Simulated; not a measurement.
Results of a calculation; reference values are marked as such.
U3+, configuration [Rn] 5f1 6d2 (not the ground configuration).

Code: a radial shooting solver on a logarithmic mesh with Libxc functionals. Model: non-relativistic Kohn-Sham, XLYP, spin-polarised, spherical densities, point nucleus; open shells are filled with parallel spins first (spin-orbit coupling, left out, can overturn this in heavy ions); relativity is left out, which matters for an element this heavy.

Energy parts (hartree):
| part | energy |
|---|---|
| total | -25668.3679 |
| kinetic | 25664.0784 |
| electron-nucleus | -60776.8150 |
| Hartree | 9880.2545 |
| exchange-correlation | -435.8858 |

Orbitals (lengths in bohr, moments of r in powers of bohr):
orbital,occ.,eigenvalue (hartree),<1/r>,<r^4>
1s down,1,-3693.252,91.45,3.277e-07
1s up,1,-3693.252,91.45,3.277e-07
2s up,1,-641.4149,21.68,0.00005131
2s down,1,-641.4124,21.68,0.00005131
2p up,3,-620.5910,21.73,0.00003180
2p down,3,-620.5892,21.73,0.00003180
3s up,1,-162.4903,8.535,0.001651
3s down,1,-162.4838,8.535,0.001651
3p up,3,-152.3093,8.500,0.001433
3p down,3,-152.3033,8.500,0.001433
3d up,5,-133.2841,8.451,0.0009150
3d down,5,-133.2790,8.451,0.0009150
4s up,1,-41.84785,3.862,0.03204
4s down,1,-41.84440,3.862,0.03204
4p up,3,-37.15414,3.786,0.03299
4p down,3,-37.15039,3.786,0.03298
4d up,5,-28.40504,3.635,0.03440
4d down,5,-28.40044,3.635,0.03438
4f up,7,-16.29612,3.397,0.03548
4f down,7,-16.28977,3.398,0.03544
5s up,1,-10.08302,1.795,0.5606
5s down,1,-10.05736,1.796,0.5596
5p up,3,-8.26515,1.707,0.6778
5p down,3,-8.23850,1.708,0.6763
5d up,5,-5.08656,1.512,1.098
5d down,5,-5.05769,1.513,1.093
6s up,1,-2.33515,0.7979,12.05
6s down,1,-2.28899,0.8005,11.99
6p up,3,-1.79170,0.7189,18.27
6p down,3,-1.74318,0.7204,18.42
5f up,1,-1.48663,1.084,5.143
5f down,0,-1.45033,1.089,5.064
6d up,2,-0.98229,0.5463,55.86
6d down,0,-0.93744,0.5389,60.47

The highest occupied level is 6d up at -26.730 eV. The configuration is held as typed, so some empty levels lie below it. The electron density at the nucleus is 5.622e+05 e/bohr^3. Spin moment in Bohr magnetons: 3. The spin density at the nucleus is -1.7309 e/bohr^3 (1s -0.0087, 2s -0.1050, 3s -0.2138, 4s 0.0835, 5s -0.6233, 6s -0.8637). The density falls to 0.001 e/bohr^3 at r = 3.91 bohr. Virial ratio -V/T = 2.00017.

Run time: the run behind this needed 0.37 s (wall time) on one thread (processor not recorded).
